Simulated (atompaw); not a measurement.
## Building the PAW (atompaw) potential for Nd (PBEsol, scalar-relativistic).

atompaw 4.2.0.5 was run on this input:

```
Nd 60
GGA-PBESOL scalarrelativistic loggrid 2001 logderivrange -5 5 251
6 6 5 4 0 0
6 1 0
5 2 0
4 3 4
0 0 0
c
c
c
c
v
v
c
c
c
v
v
c
c
v
v
3
3.00 2.90 2.40 2.20
n
n
y
0.4
n
y
0.75
n
bloechl sinc
4 0.5 troulliermartins
PWSCFOUT
UPFDX 0.0125d0 UPFXMIN -7.d0 UPFZMESH 60.d0
END
```

Command:

```bash
atompaw < Nd.input > Nd.log
```

Output (summary file):

```
Completed calculations for Nd (AE)

 Exchange-correlation type: GGA, Perdew-Burke-Ernzerhof modified (PBEsol)

 Radial integration grid is logarithmic
 r0 =   1.1230283E-04 h =   6.7381698E-03   n =      2001 rmax =   8.0000000E+01

 Scalar relativistic calculation

 AEatom converged in  40 iterations
   nz     =  60.00
   delta  =       1.718184807248E-15

 All Electron Orbital energies:
  n  l      occupancy      energy
  1  0      2.0000000E+00 -3.1887076E+03
  2  0      2.0000000E+00 -5.1577433E+02
  3  0      2.0000000E+00 -1.1188268E+02
  4  0      2.0000000E+00 -2.2233131E+01
  5  0      2.0000000E+00 -2.9759701E+00
  6  0      2.0000000E+00 -2.5876806E-01
  2  1      6.0000000E+00 -4.6112261E+02
  3  1      6.0000000E+00 -9.4649848E+01
  4  1      6.0000000E+00 -1.6588565E+01
  5  1      6.0000000E+00 -1.6241829E+00
  6  1      0.0000000E+00 -8.9434911E-02
  3  2      1.0000000E+01 -7.0733147E+01
  4  2      1.0000000E+01 -8.5678525E+00
  5  2      0.0000000E+00 -1.4209045E-01
  4  3      4.0000000E+00 -1.3138931E-01

 Total energy
   Total                    :   -19240.93713816087620

 ---
 Completed calculations for Nd (SC)

 Exchange-correlation type: GGA, Perdew-Burke-Ernzerhof modified (PBEsol)

 Radial integration grid is logarithmic
 r0 =   1.1230283E-04 h =   6.7381698E-03   n =      2001 rmax =   8.0000000E+01

 Scalar relativistic calculation

 SCatom converged in   3 iterations
   nz     =  60.00
   delta  =       2.694312668540E-17

 Valence Electron Orbital energies:
  n  l      occupancy      energy
   5  0      2.0000000E+00 -2.9759701E+00
   6  0      2.0000000E+00 -2.5876806E-01
   5  1      6.0000000E+00 -1.6241829E+00
   6  1      0.0000000E+00 -8.9434914E-02
   5  2      0.0000000E+00 -1.4209045E-01
   4  3      4.0000000E+00 -1.3138932E-01

 Total energy
   Total                    :   -19240.93713814891089
   Valence                  :     -529.89829240572453

 PAW parameters:
       lmax =            3
         rc =    3.0056744871783279
        irc =         1514
   rc_shape =    2.9060938755310315
    rc_vloc =    2.4064029749253479
    rc_core =    2.2045702934538114
   Vloc: Norm-conserving Troullier-Martins with l= 4;e=   5.0000E-01
   Projector type: Bloechl + Gram-Schmidt ortho.
   Sinc^2 compensation charge shape zeroed at   2.9061E+00

 Number of basis functions     8
 No.   n  nodes  l      Energy         Cp coeff         Occ
  1    5    4    0   -0.2975970E+01 -0.5458709E+01  0.2000000E+01
  2    6    5    0   -0.2587681E+00 -0.7544360E+01  0.2000000E+01
  3    5    3    1   -0.1624183E+01 -0.3738257E+01  0.6000000E+01
  4    6    4    1   -0.8943491E-01 -0.4908107E+01  0.0000000E+00
  5    5    2    2   -0.1420905E+00 -0.2575811E+01  0.0000000E+00
  6  999    3    2    0.4000000E+00  0.1129903E+02  0.0000000E+00
  7    4    0    3   -0.1313893E+00  0.6432616E+01  0.4000000E+01
  8  999    1    3    0.7500000E+00  0.1187088E+02  0.0000000E+00

 Eigenvalues of overlap operator (in the basis of projectors):
    1        2.12382546E-02
    2        1.12762998E-01
    3        3.74968361E-01
    4        7.87182224E-01
    5        3.33968143E+00
    6        4.53073207E+00
    7        7.81905465E+00
    8        3.30163057E+01

 Orbital leakage outside PAW augmentation regions
   orb  is_core?  %out_of_sphere
   1 0    T           0.00
   2 0    T           0.00
   3 0    T           0.00
   4 0    T           0.00
   5 0    F           0.75
   6 0    F          83.72
   2 1    T           0.00
   3 1    T           0.00
   4 1    T           0.00
   5 1    F           3.68
   6 1    F          95.40
   3 2    T           0.00
   4 2    T           0.00
   5 2    F          48.81
   4 3    F           2.83

 Summary of PAW energies
   Total valence energy     :   -529.89829046942020
   Smooth energy            :    -49.94350973459591
   One center               :   -479.95478073482428
   Smooth kinetic           :     40.83951044033380
   Vloc energy              :    -70.30420412445277
   Smooth exch-corr         :    -22.15303367700866
   One-center xc            :   -415.02618615073374
```

The run took about 16 s on one core of a shared server CPU.
